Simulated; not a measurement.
The same molecule with X = B, Al, Ga, In. PBE0-D4/def2-TZVP geometries, multiplicity 1. Each molecule was computed in one conformer, which needn't be the lowest.

Elements past krypton have def2 core potentials. Scalar relativity is left out up to krypton.

```
 X                molecule  mean X–C bond length / Å  mean X–O bond length / Å  HOMO–LUMO gap (B3LYP/def2-TZVPP) / eV  HOMO energy (ωB97M-V/def2-TZVPP) / eV  HOMO–LUMO gap (PBE/def2-TZVPP) / eV
 B                `CB(C)O`                     1.572                     1.364                                   8.55                                 -10.74                                 6.63
Al  `[CH3][Al]([CH3])[OH]`                     1.949                     1.705                                   7.25                                  -9.86                                 5.64
Ga  `[CH3][Ga]([CH3])[OH]`                     1.962                     1.800                                   7.00                                  -9.94                                 5.43
```

(1) Give the row for X = In, `[CH3][In]([CH3])[OH]`. (An estimate is asked.)

Answers

(1) The program gave:
```tsv
X	molecule	mean X–C bond length / Å	mean X–O bond length / Å	HOMO–LUMO gap (B3LYP/def2-TZVPP) / eV	HOMO energy (ωB97M-V/def2-TZVPP) / eV	HOMO–LUMO gap (PBE/def2-TZVPP) / eV
In	`[CH3][In]([CH3])[OH]`	2.143	2.007	6.23	-9.62	4.79
```

From B to In the mean X–C bond length rises at each step, by 0.571 Å in all; the mean X–O bond length rises at each step, by 0.643 Å in all; the HOMO–LUMO gap (B3LYP/def2-TZVPP) falls at each step, by 2.32 eV in all; the HOMO energy (ωB97M-V/def2-TZVPP) isn't monotonic: highest at In, lowest at B; the HOMO–LUMO gap (PBE/def2-TZVPP) falls at each step, by 1.84 eV in all. Bonds lengthen as the atom grows down the group.

B3LYP here is the variant with VWN-RPA as its local correlation; programs differ in this.

Positive LUMOs are unbound, so they and the gaps depend on the basis.

Wall times of runs on species here (11 atoms): PBE0-D4/def2-TZVPP single point (4 runs), 2.1 to 6.5 s each; B97M-V/def2-TZVPP single point (4 runs), 4.8 to 21 s each; wB97M-V/def2-TZVPP single point (4 runs), 6 to 25 s each; PBE0-D4/def2-TZVP relaxation (4 runs), 38 s to 1.9 min each; PBE0-D4/def2-TZVP vibrational analysis (4 runs), 97 s to 4.7 min each. They ran on 2 to 4 threads (processor not recorded). The program was a development build.
